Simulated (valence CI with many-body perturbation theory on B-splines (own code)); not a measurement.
Energy levels of Cn98+

Method: valence CI with perturbative core correlation (CI+MBPT): four valence electrons over a frozen Dirac-Fock core [Ne], radial functions for each j: 11 s, 11 p, 9 d, 7 f, 5 g, 2 h, 1 i, with the one-electron correlation potential Σ1, the two-electron term Σ2, the three-electron term Σ3, Breit, model QED; selected CI, second order for the rest (own B-spline code, finite nucleus).

No measured spectrum was set against this ion. As an estimate, large intervals hold to a few tenths of a per cent, small ones and those within an open d or f shell to about a per cent. The start configuration was taken from a lighter ion of the sequence.

Levels 46 to 79 of 79, with energies above the lowest level, (3s^2 3p1/2^2) J=0. "Leading %" is the weight of the configuration and term that name the level; weights of strongly mixed levels are sums over their largest components and can fall short. In the jj column 3d3/2^4 stands for four electrons in 3d with j = 3/2. Lifetimes count E1, E2, E3, M1 and M2 decay at the calculated energies, and are blank where another channel may lead or the interval is too uncertain; long ones can be off by a factor of two.

| No. | Configuration | Term | J | E (× 10³ cm⁻¹) | Leading % | Lifetime | Leading jj |
| --- | --- | --- | --- | --- | --- | --- | --- |
| 46 | 3s2 3p 3d | 3D° | 3 | 56141 | 68 | 167 fs | 3s^2 3p3/2 3d5/2 (99 %) |
| 47 | 3s2 3p 3d | 1P° | 1 | 56306 | 60 | 222 fs | 3s^2 3p3/2 3d5/2 (99 %) |
| 48 | 3s 3p 3d2 | 5G° | 2 | 56583 | 32 | 133 fs | 3s 3p1/2 3d3/2^2 (72 %) |
| 49 | 3p3 3d | 3P° | 0 | 56876 | 44 | 71.5 fs | 3p1/2^2 3p3/2 3d3/2 (66 %) |
| 50 | 3s 3p 3d2 | 3G° | 3 | 56900 | 14 | 301 fs | 3s 3p1/2 3d3/2^2 (68 %) |
| 51 | 3s 3p 3d2 | 5G° | 2 | 56926 | 19 | 15.2 fs | 3p1/2^2 3p3/2 3d3/2 (54 %) |
| 52 | 3p3 3d | 3D° | 1 | 56989 | 29 | 27.1 fs | 3p1/2^2 3p3/2 3d3/2 (82 %) |
| 53 | 3p3 3d | 3F° | 3 | 57157 | 18 | 5.81 fs | 3p1/2^2 3p3/2 3d3/2 (68 %) |
| 54 | 3s 3p 3d2 | 3D° | 1 | 57539 | 32 | 5.14 fs | 3s 3p1/2 3d3/2^2 (98 %) |
| 55 | 3s 3p 3d2 | 3P° | 0 | 57559 | 36 | 3.94 fs | 3s 3p1/2 3d3/2^2 (66 %) |
| 56 | 3s 3p 3d2 | 3P° | 1 | 57655 | 14 | 3.70 fs | 3s 3p1/2 3d3/2^2 (84 %) |
| 57 | 3s 3p 3d2 | 3D° | 2 | 57713 | 15 | 2.90 fs | 3s 3p1/2 3d3/2^2 (82 %) |
| 58 | 3s 3p2 3d | 5D | 4 | 57933 | 45 | 1.02 ps | 3s 3p1/2 3p3/2 3d5/2 (99 %) |
| 59 | 3s 3p2 3d | 3P | 2 | 58221 | 34 | 49.3 fs | 3s 3p1/2 3p3/2 3d5/2 (97 %) |
| 60 | 3s 3p2 3d | 3G | 5 | 58233 | 65 | 14.1 ps | 3s 3p1/2 3p3/2 3d5/2 (100 %) |
| 61 | 3s 3p2 3d | 5P | 3 | 58344 | 36 | 183 fs | 3s 3p1/2 3p3/2 3d5/2 (99 %) |
| 62 | 3s 3p2 3d | 3D | 3 | 58482 | 58 | 51.2 fs | 3s 3p1/2 3p3/2 3d5/2 (96 %) |
| 63 | 3s 3p2 3d | 3P | 1 | 58541 | 31 | 163 fs | 3s 3p1/2 3p3/2 3d5/2 (100 %) |
| 64 | 3s 3p2 3d | 3F | 4 | 58553 | 42 | 79.1 fs | 3s 3p1/2 3p3/2 3d5/2 (96 %) |
| 65 | 3s 3p2 3d | 1D | 2 | 58608 | 34 | 36.9 fs | 3s 3p1/2 3p3/2 3d5/2 (98 %) |
| 66 | 3s 3p2 3d | 3D | 3 | 58675 | 31 | 11.4 fs | 3s 3p1/2 3p3/2 3d5/2 (83 %) |
| 67 | 3s 3p2 3d | 3F | 4 | 58694 | 49 | 19.7 fs | 3s 3p1/2 3p3/2 3d5/2 (84 %) |
| 68 | 3s 3p2 3d | 3P | 1 | 58736 | 20 | 24.0 fs | 3s 3p1/2 3p3/2 3d5/2 (83 %) |
| 69 | 3s2 3d2 | 3P | 2 | 58897 | 14 | 40.9 fs | 3s 3p1/2 3p3/2 3d5/2 (72 %) |
| 70 | 3s 3p2 3d | 3F | 3 | 58920 | 21 | 8.39 fs | 3s 3p1/2 3p3/2 3d5/2 (82 %) |
| 71 | 3s 3p2 3d | 3D | 1 | 58927 | 27 | 69.5 fs | 3s 3p1/2 3p3/2 3d5/2 (92 %) |
| 72 | 3s 3p2 3d | 3P | 0 | 58953 | 54 | 97.1 fs | 3s 3p1/2 3p3/2 3d5/2 (98 %) |
| 73 | 3s 3p2 3d | 3D | 2 | 59073 | 32 | 5.56 fs | 3s 3p1/2 3p3/2 3d5/2 (99 %) |
| 74 | 3s2 3d2 | 3F | 3 | 59410 | 60 | 3.47 fs | 3s^2 3d3/2 3d5/2 (60 %) |
| 75 | 3s2 3d2 | 1G | 4 | 59498 | 62 | 4.12 fs | 3s^2 3d3/2 3d5/2 (80 %) |
| 76 | 3s2 3d2 | 3P | 2 | 59525 | 34 | 3.47 fs | 3s^2 3d3/2 3d5/2 (68 %) |
| 77 | 3s2 3d2 | 3P | 1 | 59589 | 75 | 3.66 fs | 3s^2 3d3/2 3d5/2 (75 %) |
| 78 | 3p2 3d2 | 3F | 2 | 59917 | 41 | 1.20 ps | 3p1/2^2 3d3/2^2 (99 %) |
| 79 | 3p2 3d2 | 3P | 0 | 60290 | 59 | 1.38 ps | 3p1/2^2 3d3/2^2 (99 %) |

Cost: the calculation behind this took 3.1 min of wall time on one thread of Arm Neoverse V2. The host was shared with other jobs, which can slow a run.
